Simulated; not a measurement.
C₂H₈AlP⁺, that is AlMe2(PH2) with one electron fewer. The state is a doublet with charge 1. Geometry r2SCAN-D4/def2-SVP; atoms count from 1.

```xyz
12

Al    0.207    0.282    0.022
C    -0.947    1.812   -0.103
H    -1.454    1.867   -1.082
H    -0.371    2.744    0.024
H    -1.736    1.801    0.669
C     1.997   -0.368    0.260
H     2.126   -0.826    1.257
H     2.724    0.458    0.185
H     2.279   -1.132   -0.484
P    -1.267   -1.741   -0.195
H    -0.887   -3.106   -0.187
H    -2.672   -1.790   -0.367
```

(1) Estimate the Mulliken populations from the PBE0/def2-TZVP orbitals of the program.

(2) Where does the spin sit?

(3) And the Mayer bond orders between heavy atoms (over 0.3)?

## Answers

(1) 
| atom | charge (e) | spin (α − β) |
| --- | --- | --- |
| Al1 | 0.61 | 0.01 |
| C2 | -0.55 | 0.00 |
| H3 | 0.18 | 0.00 |
| H4 | 0.19 | 0.00 |
| H5 | 0.18 | 0.00 |
| C6 | -0.55 | 0.00 |
| H7 | 0.19 | 0.00 |
| H8 | 0.19 | 0.00 |
| H9 | 0.18 | 0.00 |
| P10 | 0.00 | 1.05 |
| H11 | 0.18 | -0.03 |
| H12 | 0.18 | -0.03 |
Mulliken values depend strongly on the basis.

(2) Summed by element: Al 0.01, C -0.01, H -0.06, P 1.05, of 1 unpaired in all. Largest on single atoms: P10 1.05, H11 -0.03, H12 -0.03.

(3) Al1–C2 1.11 (1.92 Å); Al1–C6 1.11 (1.92 Å); Al1–P10 0.56 (2.51 Å).
